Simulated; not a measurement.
The numbers below are computed, except where a source is named.
All-electron atom: the radium ion Ra4+ in [Hg] 6p4 (the NIST ground configuration).

Code: a radial shooting solver on a logarithmic mesh with Libxc functionals. Model: scalar-relativistic Kohn-Sham, MS2 meta-GGA, spin-unpolarised, spherical densities, finite nucleus; meta-GGA in the generalised Kohn-Sham scheme; Fermi nuclear charge, rms radius 5.7211 fm.

Energy parts (hartree):
total: -24958.9888
kinetic: 28826.6845
electron-nucleus: -62634.9398
Hartree: 9282.6653
exchange-correlation: -433.3989

Orbitals (lengths in bohr, moments of r in powers of bohr; <r^-3> diverges for s and p1/2; r(max) is where P^2 peaks):
| orbital | occ. | eigenvalue (hartree) | r(max) | <r^-3> | <r> | <r^4> |
|---|---|---|---|---|---|---|
| 1s | 2 | -3830.134 | 0.008779 | - | 0.01456 | 2.473e-07 |
| 2s | 2 | -705.5154 | 0.05162 | - | 0.06117 | 0.00003456 |
| 2p | 6 | -594.6790 | 0.04364 | 39400 | 0.05639 | 0.00003024 |
| 3s | 2 | -176.2594 | 0.1458 | - | 0.1577 | 0.001224 |
| 3p | 6 | -145.0441 | 0.1475 | 9390 | 0.1611 | 0.001419 |
| 3d | 10 | -116.0624 | 0.1205 | 1083 | 0.1463 | 0.001094 |
| 4s | 2 | -44.42800 | 0.3259 | - | 0.3437 | 0.02539 |
| 4p | 6 | -34.19248 | 0.3461 | 2403 | 0.3683 | 0.03467 |
| 4d | 10 | -23.23073 | 0.3501 | 250.4 | 0.3840 | 0.04468 |
| 4f | 14 | -11.41766 | 0.3082 | 54.30 | 0.3877 | 0.05756 |
| 5s | 2 | -10.31009 | 0.6891 | - | 0.7326 | 0.5058 |
| 5p | 6 | -7.27296 | 0.7651 | 520.1 | 0.8247 | 0.8368 |
| 5d | 10 | -3.91830 | 0.8782 | 42.48 | 0.9897 | 1.904 |
| 5f | 0 | -1.08597 | 1.311 | 3.242 | 1.710 | 22.63 |
| 6s | 2 | -2.57228 | 1.503 | - | 1.630 | 12.30 |
| 6p | 4 | -1.83883 | 1.774 | 88.24 | 1.936 | 24.75 |
| 7s | 0 | -0.98741 | 3.225 | - | 3.354 | 211.3 |

The highest occupied level is 6p at -50.037 eV. For comparison, the ionisation energy in NIST's Atomic Spectra Database is 53 eV (theoretical). In exact Kohn-Sham theory the highest level is minus the ionisation energy, but local and semilocal functionals leave it too shallow, through self-interaction and a potential that decays too fast; potentials with the right tail come closer.

Beside tabulated values, note that spin-unpolarised runs miss the spin-polarisation part of the exchange energy of open shells, and scalar-relativistic runs lack spin-orbit coupling.

Cost: the calculation behind this took 0.19 s on one thread (processor not recorded).
